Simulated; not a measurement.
The terbium ion Tb+, configuration [Xe] 4f9 6s1 (the NIST ground configuration).

Calculated with a radial shooting solver on a logarithmic mesh with Libxc functionals: scalar-relativistic Kohn-Sham, OLYP, spin-polarised, spherical densities, finite nucleus; open shells are filled with parallel spins first (spin-orbit coupling, left out, can overturn this in heavy ions); Fermi nuclear charge, rms radius 5.06 fm.

Energy parts (Ry):
total: -23424.5712
kinetic: 25207.2653
electron-nucleus: -57213.6782
Hartree: 9102.7251
exchange-correlation: -520.8833

Orbitals (lengths in bohr, moments of r in powers of bohr; <r^-3> diverges for s and p1/2):
| orbital | occ. | eigenvalue (Ry) | <r^-3> | <r> |
|---|---|---|---|---|
| 1s up | 1 | -3811.114 | - | 0.02151 |
| 1s down | 1 | -3811.113 | - | 0.02151 |
| 2s up | 1 | -632.5444 | - | 0.09150 |
| 2s down | 1 | -632.5396 | - | 0.09150 |
| 2p up | 3 | -562.2542 | 12100 | 0.08088 |
| 2p down | 3 | -562.2507 | 12100 | 0.08088 |
| 3s up | 1 | -140.7417 | - | 0.2394 |
| 3s down | 1 | -140.5907 | - | 0.2392 |
| 3p up | 3 | -119.0579 | 2556 | 0.2381 |
| 3p down | 3 | -118.9069 | 2561 | 0.2379 |
| 3d up | 5 | -90.80867 | 343.9 | 0.2165 |
| 3d down | 5 | -90.69335 | 344.6 | 0.2162 |
| 4s up | 1 | -28.35821 | - | 0.5413 |
| 4s down | 1 | -28.02759 | - | 0.5414 |
| 4p up | 3 | -21.21585 | 571.7 | 0.5735 |
| 4p down | 3 | -20.88774 | 570.6 | 0.5735 |
| 4d up | 5 | -11.41626 | 64.27 | 0.6231 |
| 4d down | 5 | -11.08776 | 64.06 | 0.6237 |
| 5s up | 1 | -4.03765 | - | 1.317 |
| 5s down | 1 | -3.85814 | - | 1.336 |
| 5p up | 3 | -2.34650 | 74.87 | 1.552 |
| 5p down | 3 | -2.21768 | 70.27 | 1.581 |
| 4f up | 7 | -0.81533 | 8.457 | 0.8755 |
| 6s up | 1 | -0.64611 | - | 3.757 |
| 6s down | 0 | -0.63820 | - | 3.843 |
| 4f down | 2 | -0.52517 | 7.993 | 0.9433 |

The highest occupied level is 4f down at -7.145 eV. The configuration is held as typed, so some empty levels lie below it. The spin density at the nucleus is 35.81 e/bohr^3 (1s 0.13, 2s -0.88, 3s -14.92, 4s 3.66, 5s 14.84, 6s 32.98). Summed over all electrons, <r^2> = 54.98 bohr^2, which gives a Langevin (diamagnetic) susceptibility term of -43.5 x 10^-6 cm^3/mol. Spin moment in Bohr magnetons: 6. The density falls to 0.001 e/bohr^3 at r = 4.44 bohr. For comparison, the ionisation energy in NIST's Atomic Spectra Database is 11.51 eV (semi-empirical). In exact Kohn-Sham theory the highest level is minus the ionisation energy, but local and semilocal functionals leave it too shallow, through self-interaction and a potential that decays too fast; potentials with the right tail come closer. The electron density at the nucleus is 7.204e+05 e/bohr^3 (large components only).

Run time: the calculation behind this needed 0.38 s of wall time on one thread (processor not recorded).
